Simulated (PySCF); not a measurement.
# Telling isomers of C$_{7}$H$_{11}$NOSi apart by NMR

Gas phase, equivalent nuclei averaged, one computed conformer, relativity neglected. GFN2-xTB structure; PBE0/pcSseg-1 with gauge-including orbitals; PySCF 2.14.

References, each an isolated molecule treated in the same way: TMS for 1H and 13C. Where no couplings were computed, multiplicities follow the n + 1 count of equivalent neighbours, and m marks all less simple cases (inequivalent or close neighbours, rings, F or P nearby). Acid and N–H amide carbonyl carbons lie up to 10 ppm further downfield in solution (hydrogen bonding). Shifts are as computed. Against solution values, carbons near 30 ppm lie about +3 ppm off and those near 130 ppm about +5 ppm. Of 1211 compounds with measured shifts, 218 miss one by over three times the rms of a fit or turn the order of signals round; such compounds aren't used in these exercises. OH and NH positions are gas-phase values without hydrogen bonding to other molecules.

(1) Tabulate the signals of `CCC1=CC(NC=O)=C[SiH2]1`, `C=Cc1cnc(CC[SiH3])o1`, `C=C(C#C[SiH2]C)NC(C)=O`, `C=C[C@@]1(C#N)CC[SiH2]OC1` and their relative energies.

(2) What is the quickest way to tell CCC1=CC(NC=O)=C[SiH2]1 from C=C[C@@]1(C#N)CC[SiH2]OC1?

(3) What is the quickest way to tell CCC1=CC(NC=O)=C[SiH2]1 from C=C(C#C[SiH2]C)NC(C)=O?

(4) What is the quickest way to tell CCC1=CC(NC=O)=C[SiH2]1 from C=Cc1cnc(CC[SiH3])o1?

Answers

(1) 
```tsv
SMILES	carbon types	δC	δH	E rel. (kcal/mol)
CCC1=CC(NC=O)=C[SiH2]1	2×C 3×CH 1×CH2 1×CH3	163.0, 160.2, 158.6, 143.1, 97.1, 31.8, 13.7	8.40 (s, 1H), 8.15 (d, 1H), 6.46 (br, 1H), 4.51 (m, 2H), 4.43 (m, 1H), 2.63 (q, 2H), 1.30 (t, 3H)	0.7
C=Cc1cnc(CC[SiH3])o1	2×C 2×CH 3×CH2	169.4, 157.7, 134.6, 129.9, 120.4, 30.2, 8.4	7.05 (s, 1H), 6.74 (m, 1H), 6.14 (m, 1H), 5.51 (m, 1H), 4.06 (t, 3H), 3.12 (t, 2H), 1.09 (m, 2H)	12.1
C=C(C#C[SiH2]C)NC(C)=O	4×C 1×CH2 2×CH3	169.6, 129.3, 116.5, 112.4, 93.7, 26.6, -5.1	7.15 (br s, 1H), 6.02 (br, 1H), 5.50 (br s, 1H), 4.52 (q, 2H), 2.00 (s, 3H), 0.36 (t, 3H)	19.2
C=C[C@@]1(C#N)CC[SiH2]OC1	2×C 1×CH 4×CH2	143.5, 128.5, 125.9, 69.2, 38.7, 34.8, 8.0	6.12 (m, 1H), 5.97 (m, 1H), 5.92 (m, 1H), 5.09 (m, 1H), 4.80 (m, 1H), 4.59 (m, 1H), 4.22 (m, 1H), 2.48 (m, 1H), 2.21 (m, 1H), 1.21 (m, 1H), 0.45 (m, 1H)	0.0
```

Energies are electronic energies at PBE0/pcSseg-1 on these geometries, without zero-point or thermal terms, each for the one conformer computed, which needn't be the lowest.

(2) Both give the same number of carbon signals, but DEPT or the intensities differ. The first has a methyl carbon (CH3) at 13.7 ppm, the second a terminal =CH2 carbon at 128.5 ppm. Their most deshielded carbons lie at 163.0 and 143.5 ppm. In the proton spectra the most deshielded non-exchanging signals are 8.40 (s, 1H) and 6.12 (m, 1H).

(3) Both give the same number of carbon signals, but DEPT or the intensities differ. The first has an amide carbonyl carbon (CH) at 158.6 ppm, the second a β carbon of an enol-ether or enamine type C=C (CH2) at 116.5 ppm. Their most deshielded carbons lie at 163.0 and 169.6 ppm. In the proton spectra the most deshielded non-exchanging signals are 8.40 (s, 1H) and 7.15 (br s, 1H).

(4) Both give the same number of carbon signals, but DEPT or the intensities differ. The first has a methyl carbon (CH3) at 13.7 ppm, the second a terminal =CH2 carbon at 120.4 ppm. Their most deshielded carbons lie at 163.0 and 169.4 ppm. In the proton spectra the most deshielded non-exchanging signals are 8.40 (s, 1H) and 7.05 (s, 1H).

Cost: 4 timed runs behind this (PBE0/pcSseg-1 NMR shielding; inputs of 21 atoms) needed 40 s to 4 min of wall time each, on one thread of various Arm Neoverse and Intel Xeon processors. The hosts were shared with other jobs.
